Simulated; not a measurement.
The mean radii <r> (bohr) of the occupied orbitals of an atom or ion are listed with their occupations. Method: scalar-relativistic Kohn-Sham, LB94 model potential, spin-polarised, spherical densities, finite nucleus; Fermi nuclear charge, rms radius of each element as measured or else 0.836 A^(1/3) + 0.57 fm; computed with a radial shooting solver on a logarithmic mesh with Libxc functionals.

orbital  occ.      <r>
1s down     1  0.01364
1s up       1  0.01364
2s up       1  0.05720
2s down     1  0.05719
2p up       3  0.05325
2p down     3  0.05325
3s up       1   0.1461
3s down     1   0.1461
3p up       3   0.1495
3p down     3   0.1495
3d up       5   0.1354
3d down     5   0.1355
4s up       1   0.2937
4s down     1   0.2935
4p up       3   0.3076
4p down     3   0.3074
4d up       2   0.3048

Name the element and its charge. Open shells, if any, are filled with parallel spins first.

Answer. Z = 92, uranium, charge +54: U54+ in [Kr] 4d2. The 1s radius gives Z: for a bare nucleus <r> = (2 gamma + 1)/(2Z) with gamma = sqrt(1 - (Z/c)^2), 0.01349 bohr for Z = 92, and screening makes it slightly larger (0.01364 here). The occupations add up to 38, and the charge is Z minus that.

The calculation behind this took 0.18 s on one thread (processor not recorded).
